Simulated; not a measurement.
Isolated molecules relaxed with PBE0-D4/def2-TZVP; ΔE leaves out vibrations. CBS: MP2 limit from def2 TZ/QZ plus the TZ coupled-cluster correction, frozen cores. This one scheme is used for every species. DFT in def2-TZVPP. For Ge outer-core shells are correlated without core-valence functions, which leaves a few kJ/mol of doubt a bond. Scalar relativity is left out up to krypton. One conformer a species, not always the lowest.

Reaction (ligand exchange at a B–C bond): `BC=C=O` + `O=[C](O)[GeH3]` → `BO[C](=O)[GeH3]` + `C=C=O`

`BC=C=O`:

```xyz
7

B     0.871   -0.222    0.596
C    -0.478   -0.377   -0.053
C    -0.873    0.628   -0.821
O    -1.174    1.520   -1.476
H     1.286   -1.092    1.301
H     1.516    0.766    0.403
H    -1.148   -1.222    0.048
```

`O=[C](O)[GeH3]`:

Z-matrix (Å, degrees):
```
Ge
C 1 1.998
H 1 1.533 2 108.6
H 1 1.529 2 106.9 3 -120.1
H 1 1.533 2 108.7 3 119.6
O 2 1.345 1 111.9 3 -60.7
O 2 1.198 1 125.2 3 119.3
H 6 0.972 2 107.1 1 179.9
```

`BO[C](=O)[GeH3]`:

Z-matrix (Å, degrees):
```
Ge
C 1 1.996
H 1 1.532 2 108.1
H 1 1.533 2 108.0 3 -119.1
H 1 1.529 2 107.4 3 120.5
O 2 1.379 1 111.5 3 60.0
O 2 1.189 1 126.0 3 -117.7
B 6 1.368 2 122.5 1 149.4
H 8 1.193 6 115.6 2 173.4
H 8 1.193 6 120.2 2 -9.0
```

`C=C=O`:

```xyz
5

C     0.243    0.079   -0.477
C    -0.344   -0.112    0.675
O    -0.863   -0.280    1.694
H     0.335   -0.745   -1.170
H     0.628    1.058   -0.722
```

CCSD(T)/CBS gives -5.2 kcal/mol.

(1) Another level gave -5.6 kcal/mol. Which?
A. LDA (SPW92)/def2-TZVPP
B. LC-ωPBE/def2-TZVPP
C. RPA@PBE/def2-TZVPP
D. r2SCANh/def2-TZVPP

(2) What do rigid-rotor, harmonic-oscillator terms from PBE0-D4/def2-TZVP frequencies (298.15 K, 1 bar) make of the CCSD(T)/CBS value? (An estimate is asked.)

Largest T1 diagnostic among the species: 0.017.

Results:

(1) C. RPA@PBE/def2-TZVPP -5.6, r2SCANh -3.0, LC-ωPBE -4.6, LDA (SPW92) -1.8 kcal/mol.

(2) The calculation gave: ΔZPE = -1.3 kcal/mol, ΔH = -6.1 kcal/mol, ΔS = -11 J/(mol·K), ΔG = -5.4 kcal/mol. Modes under 50 cm⁻¹ make the entropy rough.

At CCSD(T), def2-SVP lies −2.2 kcal/mol from the extrapolated value and def2-TZVPP −0.2 kcal/mol. From BLYP to BHLYP (50 % exact exchange), in def2-TZVPP and without D4, ΔE moves by −1.6 kcal/mol.

CCSD(T)/CBS has its own doubt, a few kJ/mol and more with outer-core shells, so smaller differences from it don't rank the levels.

Wall-clock times of runs on species here (5 to 10 atoms): PBE0-D4/def2-TZVPP single point (4 runs), 0.8 to 3.3 s each; LC-wPBE/def2-TZVPP single point (3 runs), 1.4 to 3 s each; CCSD(T)/def2-SVP single point (4 runs), 0.45 to 10 s each; PBE0-D4/def2-TZVP relaxation (4 runs), 6 s to 2.2 min each; CCSD(T)/def2-TZVPP single point (4 runs), 6 s to 3.9 min each; PBE0-D4/def2-TZVP vibrational analysis (4 runs), 21 s to 2.5 min each. They ran on 2 to 4 threads of Arm Neoverse V1 or Arm Neoverse V2 (where recorded). Some hosts were shared, and the program was a development build.
